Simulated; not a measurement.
Reactions of C₂H₉BO₂Si, SMILES `COB(C)O[SiH3]`.

Isolated molecules relaxed with PBE0-D4/def2-TZVP; ΔE leaves out vibrations. CCSD(T)/CBS is the MP2 limit (def2-TZVPP, def2-QZVPP) plus CCSD(T) − MP2 in def2-TZVPP, frozen cores. This one scheme is used for every species. DFT in def2-TZVPP. For Se, Ti outer-core shells are correlated without core-valence functions, which leaves a few kJ/mol of doubt a bond. Scalar relativity is left out up to krypton. One conformer a species, not always the lowest.

| reaction | ωB97M-V (kJ/mol) | PBE0-D4 (kJ/mol) | CCSD(T)/CBS(def2) (kJ/mol) |
| --- | --- | --- | --- |
| `COB(C)O[SiH3]` + `CSSC` → `CSS[SiH3]` + `COB(C)OC` | 84 | 78 | 87 |
| `COB(C)O[SiH3]` + `[SH][Ti]([SH])([Cl])[Cl]` → `CB(S)O[SiH3]` + `C[O][Ti]([SH])([Cl])[Cl]` | 5 | 3 | 8 |
| `COB(C)O[SiH3]` + `FCCF` → `COB(F)O[SiH3]` + `CCCF` | -177 | -174 | -182 |
| `COB(C)O[SiH3]` + H–F → `CB(F)O[SiH3]` + CH₃OH | -17 | -14 | -11 |
| `COB(C)O[SiH3]` + `NBO` → `OBN[SiH3]` + `COB(C)O` | 41 | 40 | 42 |
| `COB(C)O[SiH3]` + NH₃ → `COB(C)N` + `O[SiH3]` | 30 | 28 | 32 |
| `COB(C)O[SiH3]` + H₂Se → `COB(C)[SeH]` + `O[SiH3]` | 69 | 62 | 62 |
| `COB(C)O[SiH3]` + `O=CO` → `CBOC` + `O=C(O)O[SiH3]` | 131 | 127 | 137 |
| `COB(C)O[SiH3]` + `[CH3][Al]([OH])[OH]` → `[OH][Al]([OH])[SiH3]` + `COB(C)OC` | 183 | 163 | 181 |
| `COB(C)O[SiH3]` + H₂O → `COB(C)O` + `O[SiH3]` | 1 | 3 | 7 |

Largest T1 diagnostic: 0.027, for `[SH][Ti]([SH])([Cl])[Cl]`, so its coupled-cluster energy is less sure.

Wall times of runs on species here (2 to 15 atoms): PBE0-D4/def2-TZVPP single point (27 runs), 0.15 to 17 s each on 2 to 4 threads, plus one NVIDIA H100 GPU for 3 of the runs; PBE0-D4/def2-TZVP vibrational analysis (22 runs), 0.8 s to 9.3 min each on 2 to 4 threads. They ran on various AMD EPYC, Arm Neoverse and Intel Xeon processors (where recorded). Some hosts and some GPUs were shared, and the program was a development build.
